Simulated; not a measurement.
The numbers below are computed, except where a source is named.
Lv XXXI, configuration [Hg] 5f(5/2: 5, 7/2: 1) (not the ground configuration).

Level of theory: Dirac Kohn-Sham, BLYP, spin-unpolarised, spherical densities, finite nucleus; Fermi nuclear charge, rms radius 6.12 fm (estimated from 0.836 A^(1/3) + 0.57 fm) (a radial shooting solver on a logarithmic mesh with Libxc functionals).

Energy parts (eV):
total: -1411376.40
kinetic: 2109886.90
electron-nucleus: -3923884.78
Hartree: 422312.90
exchange-correlation: -19691.41

Orbitals (lengths in bohr, moments of r in powers of bohr; <r^-3> diverges for s and p1/2; r(max) is where P^2 peaks):
orbital,occ.,eigenvalue (eV),<r>,<r^2>,<r^-3>,r(max),small-component weight
1s1/2,2,-211826.0,0.009154,0.0001238,-,0.004763,2.26e-01
2s1/2,2,-44482.55,0.03748,0.001743,-,0.03223,5.63e-02
2p1/2,2,-43557.65,0.02864,0.001095,-,0.02032,5.74e-02
2p3/2,4,-30235.80,0.04280,0.002242,85140,0.03314,4.19e-02
3s1/2,2,-12626.83,0.10000,0.01164,-,0.09349,1.98e-02
3p1/2,2,-12135.29,0.09189,0.01004,-,0.08444,2.00e-02
3p3/2,4,-8891.156,0.1171,0.01601,23590,0.1091,1.54e-02
3d3/2,4,-8083.751,0.09957,0.01166,4285,0.08217,1.53e-02
3d5/2,6,-7556.498,0.1063,0.01315,2755,0.08805,1.44e-02
4s1/2,2,-4245.789,0.2143,0.05212,-,0.2072,7.85e-03
4p1/2,2,-3996.218,0.2091,0.05008,-,0.2009,7.81e-03
4p3/2,4,-3054.702,0.2542,0.07351,7094,0.2454,6.04e-03
4d3/2,4,-2659.029,0.2449,0.06912,1273,0.2313,5.81e-03
4d5/2,6,-2512.761,0.2565,0.07556,786.7,0.2424,5.47e-03
4f5/2,6,-1997.086,0.2348,0.06343,217.6,0.1966,5.11e-03
4f7/2,8,-1953.212,0.2402,0.06619,195.5,0.2012,4.97e-03
5s1/2,2,-1704.116,0.4157,0.1934,-,0.4083,3.14e-03
5p1/2,2,-1587.717,0.4190,0.1974,-,0.4095,3.06e-03
5p3/2,4,-1295.394,0.4967,0.2764,2247,0.4876,2.39e-03
5d3/2,4,-1120.238,0.5120,0.2957,381.9,0.4968,2.18e-03
5d5/2,6,-1077.069,0.5316,0.3184,235.0,0.5166,2.06e-03
5f5/2,5,-862.3224,0.5586,0.3549,57.32,0.5287,1.75e-03
5f7/2,1,-850.9306,0.5675,0.3659,51.46,0.5377,1.71e-03
6s1/2,2,-867.3277,0.7425,0.6118,-,0.7458,1.36e-03

The highest occupied level is 5f7/2 at -850.93 eV. The density falls to 0.001 e/bohr^3 at r = 1.52 bohr. The electron density at the nucleus is 5.055e+07 e/bohr^3.

Timing: the calculation behind this needed 0.15 s on one thread (processor not recorded).
